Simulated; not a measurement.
## What each rung costs, and what it gives

Saddle point of CH$_{4}$F$_{2}$OSi, singlet (CH₄F₂OSi ([CH3][O][SiH]([F])[F]) → CH₄O ([CH3][OH]) + SiF₂ (still joined by a long Si–O bond); bonds formed: O2–H4; bonds broken: Si1–H4; bonds weakened to dative contacts: Si1–O2), PBE0-D4/def2-TZVP structure:

```csv
atom,x (Å),y (Å),z (Å)
Si1,-1.4765,0.2280,0.7136
O2,0.0376,0.7017,-0.1137
C3,1.1642,-0.1164,-0.4615
H4,-0.1913,1.1953,1.0341
F5,-2.6023,0.2898,-0.4168
F6,-1.2585,-1.3479,0.9243
H7,2.0411,0.5241,-0.5439
H8,0.9584,-0.5824,-1.4252
H9,1.3273,-0.8923,0.2890
```

Barriers are electronic and count from the start structure reached by relaxing down the imaginary mode.

Program: an electronic-structure code. Basis: as named in each row. Cores are frozen in the correlated methods. B3LYP uses VWN-RPA correlation. Extrapolation: Hartree–Fock as exp(−7.88 √X), correlation as X^−2.97.

Times are rough, for one single point on 4 threads of a shared host (Arm Neoverse V2).

The estimate by CCSD(T) at an estimated basis limit (MP2 extrapolated from triple and quadruple zeta, plus CCSD(T) − MP2 in triple zeta) is 80.70 kcal/mol.

| method | basis | time (s) | barrier (kcal/mol) | method less estimate |
| --- | --- | --- | --- | --- |
| HF | STO-3G | under 1 | 101.03 | 20.33 |
| PBE-D4 | STO-3G | under 1 | 53.83 | -26.88 |
| SPW92 | def2-SVP | under 1 | 61.00 | -19.71 |
| B3LYP-D4 | 6-31G | under 1 | 54.86 | -25.84 |
| PBE-D4 | def2-SVP | under 1 | 63.90 | -16.80 |
| PBE0-D4 | def2-SVP | under 1 | 72.98 | -7.72 |
| SPW92 | def2-TZVPP | 1 | 64.70 | -16.00 |
| PBE-D4 | def2-TZVPP | 2 | 67.54 | -13.16 |
| BLYP-D4 | def2-TZVPP | 2 | 70.05 | -10.65 |
| B3LYP-D4 | def2-TZVPP | 2 | 77.04 | -3.67 |
| BHLYP-D4 | def2-TZVPP | 2 | 86.87 | 6.16 |
| PBE0-D4 | def2-TZVPP | 2 | 76.34 | -4.36 |
| CAM-B3LYP-D4 | def2-TZVPP | 2 | 80.13 | -0.57 |
| wB97M-V | def2-SVP | 3 | 74.64 | -6.06 |
| CCSD(T) | def2-SVP | 3 | 79.44 | -1.26 |
| r2SCAN-D4 | def2-TZVPP | 3 | 75.55 | -5.16 |
| r2SCAN0-D4 | def2-TZVPP | 4 | 81.25 | 0.54 |
| B2PLYP | def2-TZVPP | 4 | 79.52 | -1.18 |
| RPA on PBE | def2-TZVPP | 4 | 78.56 | -2.14 |
| PBE-QIDH | def2-TZVPP | 4 | 82.67 | 1.97 |
| wB97X-V | def2-TZVPP | 6 | 81.04 | 0.34 |
| wB97M-V | def2-TZVPP | 6 | 78.29 | -2.41 |
| B97M-V | def2-TZVPP | 8 | 77.18 | -3.53 |
| MP2 | def2-QZVPP | 15 | 81.45 | 0.75 |
| CCSD(T) | def2-TZVPP | 100 | 81.05 | 0.34 |

All methods are single points on the PBE0-D4 structures.

T1 diagnostic: at most 0.015. The restricted Hartree–Fock reference is unstable towards an unrestricted one at one or more of these structures.

Losses and insertions of silylenes and their heavier kin drive the gas-phase chemistry of silicon and germanium vapour deposition.

Labels in which every atom is bracketed show which atoms are joined, not bond orders.
